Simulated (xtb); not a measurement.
C$_{2}$H$_{5}$Se, charge -1, singlet, geometry from GFN2-xTB (a state made from the parent by changing its charge).

xtb was given this input:
```
$ xtb mol.xyz --gfn 1 --chrg -1 --hess --json

# file mol.xyz
8

C     -2.04914420    -0.45445315     0.14806888
C     -0.64124593    -1.00220188     0.21913453
Se     0.71337818     0.37887409    -0.09588612
H     -2.23218711    -0.02019261    -0.83311408
H     -2.77920323    -1.24914349     0.32796763
H     -2.18435615     0.32680510     0.89383038
H     -0.48249987    -1.77457165    -0.53654602
H     -0.43427087    -1.42468630     1.20476971
```

Problem. Predict the zero-point energy from xtb with GFN1-xTB.

Solution. 40.2 kcal/mol (harmonic, at the GFN2-xTB geometry as given, which is not a minimum of GFN1-xTB: the gradient norm is 0.023 Eh/bohr)

Problem. What total energy does GFN1-xTB give?

Solution. -10.4223 Eh

Problem. Predict the partial charges in atom order from GFN1-xTB.

Solution. C1 -0.07, C2 -0.06, Se3 -0.64, H4 -0.03, H5 -0.05, H6 -0.03, H7 -0.06, H8 -0.06

Problem. Give the HOMO-LUMO gap at the level GFN1-xTB.

Solution. 3.44 eV
